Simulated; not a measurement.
Reactions of C₂H₆BNOS, SMILES `CSC(=N)BO`.

Program: an electronic-structure code. Geometries: PBE0-D4/def2-TZVP. ΔE: electronic, gas phase. CCSD(T)/CBS adds triple-zeta CCSD(T) − MP2 to the extrapolated MP2 energy (def2 sets, frozen cores). This one scheme is used for every species, atoms too. DFT in def2-TZVPP. No spin–orbit coupling; open shells (•) take unrestricted orbitals. Spin–orbit coupling would lower the free atoms: a little for B, C, O, S. One conformer a species, not always the lowest.

| reaction | MP2/CBS(def2) (eV) | PBE0-D4 (eV) | HF/CBS(def2) (eV) | PBE-D4 (eV) |
| --- | --- | --- | --- | --- |
| `CSC(=N)BO` + `NCN` → `NCBO` + `CSC(=N)N` | -0.39 | -0.44 | -0.39 | -0.41 |
| `CSC(=N)BO` → `CC(=N)SBO` | -0.75 | -0.74 | -0.81 | -0.70 |
| `CSC(=N)BO` + `FC[SiH3]` → `OBC(F)[SiH3]` + `CSC=N` | 0.04 | 0.01 | -0.09 | 0.05 |
| `CSC(=N)BO` + `CF` → `OBCF` + `CSC=N` | 0.19 | 0.15 | -0.02 | 0.19 |
| `CSC(=N)BO` → B• + 2 C• + 6 H• + N• + O• + S• | 49.85 | 49.20 | 34.33 | 50.51 |
| `CSC(=N)BO` → `CNB(S)C=O` | -0.41 | -0.50 | -0.61 | -0.46 |
| `CSC(=N)BO` + `NN([SiH3])[SiH3]` → `OBN([SiH3])[SiH3]` + `CSC(=N)N` | -2.80 | -2.68 | -2.87 | -2.56 |
| `CSC(=N)BO` + H₂ → `N=CBO` + CH₃SH | -0.12 | -0.16 | -0.70 | -0.03 |
| `CSC(=N)BO` → `C=C(N)SBO` | -0.73 | -0.72 | -0.65 | -0.66 |
| `CSC(=N)BO` + `C=[C](N)[AlH2]` → `C=[C]([AlH2])BO` + `CSC(=N)N` | -0.28 | -0.22 | -0.44 | -0.14 |

(1) Give the CCSD(T)/CBS values in the same order. (Best estimate.)

Largest T1 diagnostic: 0.015, for `CSC(=N)BO`.

Results:

(1) Computed: -0.34, -0.72, 0.04, 0.17, 48.71, -0.45, -2.68, -0.25, -0.67, -0.25 eV.

Wall times of runs on species here (2 to 13 atoms): PBE-D4/def2-TZVPP single point (19 runs), 0.1 to 3.6 s each; PBE0-D4/def2-TZVP vibrational analysis (12 runs), 0.15 s to 3.8 min each. They ran on 2 to 4 threads of various AMD EPYC, Arm Neoverse and Intel Xeon processors (where recorded). Some hosts were shared, and the program was a development build.
